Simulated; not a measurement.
Problem. The mean radii <r> (bohr) of the occupied orbitals of an atom or ion are listed with their occupations. All-electron calculation, Dirac Kohn-Sham, BLYP, spin-unpolarised, spherical densities, point nucleus. Program: a radial shooting solver on a logarithmic mesh with Libxc functionals.

| orbital | occ. | <r> |
|---|---|---|
| 1s1/2 | 2 | 0.01553 |
| 2s1/2 | 2 | 0.06464 |
| 2p1/2 | 2 | 0.05291 |
| 2p3/2 | 4 | 0.06208 |
| 3s1/2 | 2 | 0.1681 |
| 3p1/2 | 2 | 0.1587 |
| 3p3/2 | 4 | 0.1754 |
| 3d3/2 | 4 | 0.1521 |
| 3d5/2 | 6 | 0.1571 |
| 4s1/2 | 2 | 0.3698 |
| 4p1/2 | 2 | 0.3703 |
| 4p3/2 | 4 | 0.4052 |
| 4d3/2 | 4 | 0.4078 |
| 4d5/2 | 6 | 0.4189 |
| 4f5/2 | 6 | 0.4256 |
| 5s1/2 | 2 | 0.8055 |
| 4f7/2 | 8 | 0.4316 |
| 5p1/2 | 2 | 0.8525 |
| 5p3/2 | 4 | 0.9362 |
| 5d3/2 | 4 | 1.115 |
| 5d5/2 | 4 | 1.149 |
| 6s1/2 | 2 | 1.916 |
| 6p1/2 | 2 | 2.242 |
| 6p3/2 | 3 | 2.524 |

Name the element and its charge. Open shells, if any, fill j = l - 1/2 first.

Solution. Z = 84, polonium, charge +1: Po+ in [Xe] 4f14 5d8 6s2 6p5. The 1s radius gives Z: for a bare nucleus <r> = (2 gamma + 1)/(2Z) with gamma = sqrt(1 - (Z/c)^2), 0.01536 bohr for Z = 84, and screening makes it slightly larger (0.01553 here). The occupations add up to 83, and the charge is Z minus that.

The run behind this took 0.2 s of wall time on one thread (processor not recorded).
